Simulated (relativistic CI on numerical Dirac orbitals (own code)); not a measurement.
Forbidden lines of Th28+

Computed by Dirac-Coulomb-Breit CI, KLI orbitals optimised for each configuration, model QED (radiative potential, 1s self-energy scaled to tabulated hydrogen-like ionisation energies), unscaled Slater integrals (own radial code, finite nucleus).

Configurations in the expansion (outside the closed core [Kr] 4d10): 4f¹⁴5s², 4f¹⁴5s5p, 4f¹⁴5s5d, 4f¹⁴5s5f, 4f¹³5s²5p, 4f¹⁴5p5d, 4f¹⁴5s5g, 4f¹³5s²5d, 4f¹⁴5s6s, 4f¹⁴5p5g, 4f¹⁴5s6p, 4f¹⁴5d5f, 4f¹³5s²5f, 4f¹³5s²6s, 4f¹⁴5s6d, 4f¹³5s²6p, 4f¹⁴5p², 4f¹³5p³, 4f¹³5p²5d, 4f¹⁴5d², 4f¹³5p5d², 4f¹³5d³, 4f¹⁴5f², 4f¹³5p5f², 4f¹³5d5f², 4f¹⁴5p5f, 4f¹³5p²5f, 4f¹³5p5d5f, 4f¹⁴5g², 4f¹³5p5g², 4f¹³5d5g², 4f¹⁴5d5g, 4f¹³5p5d5g, 4f¹³5d²5g. Double excitations out of closed p, d and f shells are left out; levels of such configurations are missing from the list, as are those of other unlisted configurations, and high levels can miss mixing partners. These lack a partner that the ground configuration has and come out too high: 4f¹³5s²6s, 4f¹³5s²6p, 4f¹³5s²5f.

```csv
λ vac (nm),Lower,Upper,Type,A (s⁻¹),gf,Branching (%)
4.7313,4f¹⁴5p² ¹D2 [10],4f¹³5p³ ³G3 [104],E2,3.05e+06,7.17e-06,n/a
4.8061,4f¹⁴5p² ¹D2 [10],4f¹³5p³ ³P0 [102],E2,7.94e+06,2.75e-06,n/a
4.8200,4f¹⁴5p² ³P2 [25],4f¹³5p³ ³D1 [184],E2,2.13e+06,2.23e-06,n/a
4.8336,4f¹³5s²5p ³G3 [11],4f¹³5p³ ³H5 [97],E2,3.36e+05,1.30e-06,n/a
4.8435,4f¹³5s²5p ³G4 [8],4f¹³5p³ ³H6 [85],E2,3.36e+05,1.53e-06,n/a
4.8482,4f¹³5s²5p ³G4 [8],4f¹³5p³ ³G5 [83],E2,2.89e+05,1.12e-06,n/a
4.8632,4f¹⁴5p² ³P0 [5],4f¹³5p³ ³F2 [70],E2,5.39e+06,9.55e-06,n/a
4.8796,4f¹⁴5p² ¹D2 [10],4f¹³5p³ ³H4 [95],E2,2.43e+06,7.80e-06,n/a
4.8846,4f¹⁴5p² ³P1 [9],4f¹³5p³ ⁵F1 [92],E2,4.44e+06,4.76e-06,n/a
4.9092,4f¹³5s²5p ³D3 [7],4f¹³5p³ ⁵F5 [79],E2,2.67e+05,1.06e-06,n/a
4.9822,4f¹⁴5p² ³P1 [9],4f¹³5p³ ¹D2 [88],E2,5.58e+06,1.04e-05,n/a
4.9944,4f¹⁴5p² ³P1 [9],4f¹³5p³ ¹P1 [86],E2,5.04e+06,5.65e-06,n/a
5.0013,4f¹⁴5p² ¹D2 [10],4f¹³5p³ ¹D2 [88],E2,1.21e+07,2.27e-05,n/a
5.0067,4f¹⁴5p² ¹D2 [10],4f¹³5p³ ³D3 [87],E2,2.00e+07,5.26e-05,n/a
5.0136,4f¹⁴5p² ¹D2 [10],4f¹³5p³ ¹P1 [86],E2,5.59e+06,6.32e-06,n/a
5.0460,4f¹⁴5p² ¹S0 [26],4f¹³5p³ ¹D2 [178],E2,1.51e+07,2.88e-05,n/a
5.0552,4f¹⁴5p² ³P1 [9],4f¹³5p³ ³F2 [81],E2,1.17e+07,2.25e-05,n/a
5.0881,4f¹⁴5p² ³P0 [5],4f¹³5p³ ³D2 [64],E2,1.82e+07,3.53e-05,n/a
5.3177,4f¹⁴5s5p ³P°2 [4],4f¹⁴5p5d ³F°4 [39],E2,3.42e+08,1.31e-03,4.0
6.3425,4f¹⁴5p² ¹D2 [10],4f¹³5p³ ³G4 [69],E2,2.47e+06,1.34e-05,n/a
6.3552,4f¹³5s²5p ³G4 [8],4f¹³5p³ ³F3 [65],E2,3.38e+05,1.43e-06,n/a
6.3668,4f¹³5s²5p ³G5 [17],4f¹³5p³ ³H6 [85],E2,3.58e+05,2.83e-06,n/a
6.3889,4f¹³5s²5p ³D3 [7],4f¹³5p³ ³G5 [62],E2,3.15e+05,2.12e-06,n/a
19.152,4f¹³5s²5p ³D3 [7],4f¹³5s²5p ³F4 [20],M1,4.72e+05,2.33e-05,35.3
19.221,4f¹³5s²5p ³G3 [11],4f¹³5s²5p ³F3 [24],M1,6.27e+05,2.43e-05,2.2
19.303,4f¹³5s²5p ³G4 [8],4f¹³5s²5p ³F4 [20],M1,6.53e+05,3.28e-05,48.9
19.866,4f¹³5s²5p ³G3 [11],4f¹³5s²5p ³G4 [22],M1,1.09e+06,5.83e-05,85.7
20.244,4f¹³5s²5p ³G4 [8],4f¹³5s²5p ³G5 [17],M1,1.07e+06,7.20e-05,85.9
21.196,4f¹³5p³ ³G5 [62],4f¹³5p³ ⁵F5 [79],M1,1.29e+06,9.52e-05,n/a
21.585,4f¹⁴5s5p ³P°1 [3],4f¹⁴5s5p ³P°2 [4],M1,9.72e+05,3.40e-05,84.7
```

Terms are leading LS components. Brackets give the number of a level in order of energy, since labels repeat. The list gives strong lines, with weight on those to low levels, among the lowest 400 of 10579 levels, so that lines to higher ones, which can be the strongest, are missing. Levels whose partners in the same complex of configurations lie outside the list can be far off, and so can their lines. Rates are taken at the computed energies, electric ones in the length gauge.

At this charge energies of transitions that change n are usually good to better than 1 %, and those within a shell (Δn = 0) to a few per cent.

LS names give the leading component of a level, which can be under half, so a name can repeat, a term be missing and a line seem to break the LS rules.

Run time: the calculation behind this took 8.3 s on one thread of AMD EPYC 9B45 (Zen 5). The host was shared with other jobs.
